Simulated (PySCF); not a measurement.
Heteronuclear NMR

Geometry:
```json
{"atom": "C1", "x (Å)": "1.215", "y (Å)": "-1.481", "z (Å)": "0.005"}
{"atom": "C2", "x (Å)": "0.668", "y (Å)": "-0.088", "z (Å)": "0.016"}
{"atom": "C3", "x (Å)": "-0.641", "y (Å)": "0.186", "z (Å)": "0.069"}
{"atom": "Si4", "x (Å)": "-1.958", "y (Å)": "-1.177", "z (Å)": "-0.057"}
{"atom": "C5", "x (Å)": "-1.148", "y (Å)": "1.591", "z (Å)": "0.160"}
{"atom": "Cl6", "x (Å)": "-1.012", "y (Å)": "2.425", "z (Å)": "-1.432"}
{"atom": "C7", "x (Å)": "1.709", "y (Å)": "0.990", "z (Å)": "-0.004"}
{"atom": "Cl8", "x (Å)": "2.424", "y (Å)": "1.149", "z (Å)": "1.636"}
{"atom": "Cl9", "x (Å)": "3.007", "y (Å)": "0.625", "z (Å)": "-1.165"}
{"atom": "H10", "x (Å)": "2.135", "y (Å)": "-1.519", "z (Å)": "0.585"}
{"atom": "H11", "x (Å)": "0.503", "y (Å)": "-2.184", "z (Å)": "0.424"}
{"atom": "H12", "x (Å)": "1.450", "y (Å)": "-1.786", "z (Å)": "-1.014"}
{"atom": "H13", "x (Å)": "-3.247", "y (Å)": "-0.519", "z (Å)": "-0.276"}
{"atom": "H14", "x (Å)": "-1.992", "y (Å)": "-1.924", "z (Å)": "1.203"}
{"atom": "H15", "x (Å)": "-1.651", "y (Å)": "-2.063", "z (Å)": "-1.178"}
{"atom": "H16", "x (Å)": "-0.590", "y (Å)": "2.192", "z (Å)": "0.878"}
{"atom": "H17", "x (Å)": "-2.205", "y (Å)": "1.617", "z (Å)": "0.414"}
{"atom": "H18", "x (Å)": "1.325", "y (Å)": "1.971", "z (Å)": "-0.277"}
```

PySCF calculation with geometry: GFN2-xTB and shieldings: GIAO PBE0/pcSseg-1; equivalent nuclei averaged, non-relativistic Hamiltonian, gas phase, one conformer.

**Question.** Where does ²⁹Si resonate?

**Answer.** 
| atoms | environment | σ (ppm) | δ (ppm) |
| --- | --- | --- | --- |
| Si4 | silicon bonded to C, 3 H | 419.8 | -65.1 |

Shieldings were converted by a linear fit to measured shifts: ²⁹Si: δ = 279.94 − 0.822σ (rms 8.9 ppm, 72 shifts, 25.8 ppm with the 6 outliers that the fit left out vs TMS, solution or neat liquid). A few per cent of atoms miss by over 2 rms, more outside the fitted compound classes.

On a 600 MHz spectrometer ²⁹Si resonates near 119.2 MHz, so 1 ppm is 119.2 Hz.

Run time: the PBE0/pcSseg-1 NMR shielding run behind this (18 atoms in its input) needed 93 s of wall time on one thread of Arm Neoverse N1, with a peak memory of 0.95 GiB. The host was shared with other jobs, which can slow a run.
